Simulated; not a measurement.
Results of a calculation; reference values are marked as such.
Kinetic energies: the exact non-interacting value of the Kohn-Sham orbitals and orbital-free approximations, as 100 (|E| - |E exact|)/|E exact|, negative where the magnitude is too small. Species: Pb4+ [Xe] 4f14 5d10; Cr21+ [He] 2s1; Cr+ [Ar] 3d5; Yb [Xe] 4f14 6s2; Lr3+ [Rn] 5f14. Code: a radial shooting solver on a logarithmic mesh with Libxc functionals. Model: non-relativistic Kohn-Sham, PBE, spin-polarised, spherical densities, point nucleus. Every spin shell is full or empty, so the densities are truly spherical. Functionals are evaluated on that one density, not self-consistently.

| functional | Pb4+ | Cr21+ | Cr+ | Yb | Lr3+ |
|---|---|---|---|---|---|
| exact (hartree) | 19520.1 | 623.573 | 1043.10 | 13391.6 | 33555.6 |
| Thomas-Fermi | -4.58 | -9.95 | -6.70 | -4.89 | -4.24 |
| von Weizsacker | -64.88 | -7.35 | -46.57 | -62.92 | -67.50 |
| APBEK | +0.05 | +0.10 | +0.08 | -0.02 | +0.06 |
| revAPBEK | +0.19 | +0.91 | +0.36 | +0.13 | +0.18 |
| Thakkar | -0.78 | +0.33 | -0.38 | -0.81 | -0.84 |
| LKT | +15.78 | +54.55 | +25.86 | +16.70 | +14.48 |
| DePristo-Kress | -0.19 | -0.17 | -0.09 | -0.26 | -0.19 |
| Ernzerhof | -0.47 | +3.16 | -0.30 | -0.54 | -0.45 |

Timing: 5 timed runs behind this took 0.1 to 0.44 s of wall time each (median 0.32 s), on one thread (processor not recorded).
